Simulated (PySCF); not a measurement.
Species: Cu(CO)(N(SiH3)2), CH6CuNOSi2 (singlet state).
Cartesian coordinates in Å at the PBE0-D3(BJ)/def2-SVP level; atoms count from 1:
```
atom  x, y, z in Å
Cu1    0.0023    0.0001    1.6293
C2    -0.0212    0.0016    3.4381
O3    -0.0393    0.0079    4.5679
N4     0.0260   -0.0056   -0.2012
Si5    0.0466    1.5240   -1.0035
Si6   -0.0075   -1.5438   -0.9869
H7     1.2450    1.7065   -1.8901
H8     0.0829    2.6232    0.0198
H9    -1.1648    1.7594   -1.8591
H10   -1.2177   -1.7384   -1.8547
H11   -0.0287   -2.6316    0.0490
H12    1.1919   -1.7860   -1.8576
```

Hirshfeld charges (e) from the PBE0/pcSseg-1 (pcSseg-2 on Cu) density (PySCF), one withheld:

```tsv
atom	bonded to	charge
Cu1	C2 N4	+0.3341
C2	Cu1 O3	?
O3	C2	-0.0494
N4	Cu1 Si5 Si6	-0.4311
Si5	N4 H7 H8 H9	+0.2905
Si6	N4 H10 H11 H12	+0.2904
H7	Si5	-0.0921
H8	Si5	-0.0980
H9	Si5	-0.0925
H10	Si6	-0.0924
H11	Si6	-0.0980
H12	Si6	-0.0922
```

Problem. What is the charge on C2?

Solution. The charges add up to the total charge, 0. The others sum to -0.1307, which leaves +0.1307 e for C2 (carbon bonded to Cu and O); the computed value is +0.1306, the difference coming from rounding and the integration grid.

Problem. Add each hydrogen's charge to the atom that carries it.

Solution. Si5 +0.0079, Si6 +0.0078. Atoms without hydrogen keep their charges.

Problem. Across which bond do the charges differ most?

Solution. Cu1–N4: +0.3341 on Cu1 against -0.4311 on N4, a difference of 0.7652 e. The lower charge is on the more electronegative element of the two (Pauling values: N 3.04, Cu 1.90).

Problem. Take the bonds between elements whose Pauling electronegativities differ by more than 0.25. In how many does the more electronegative atom carry the lower charge?

Solution. In 11 of 11.

Problem. How much positive and how much negative charge does this set hold in all?

Solution. +1.0456 e on 4 atoms and -1.0457 e on 8.

The Hirshfeld scheme weights the molecular density at each point by an atom's share of the summed free-atom densities. Geometry: PBE0-D3(BJ)/def2-SVP; no solvent, vibrations or thermal averaging.

Run time: the PBE0/pcSseg-1 Cu:pcSseg-2 NMR shielding run behind this (12 atoms in its input) took 45 s of wall time on one thread of Arm Neoverse V1, with a peak memory of 1.1 GiB. The host was shared with other jobs.
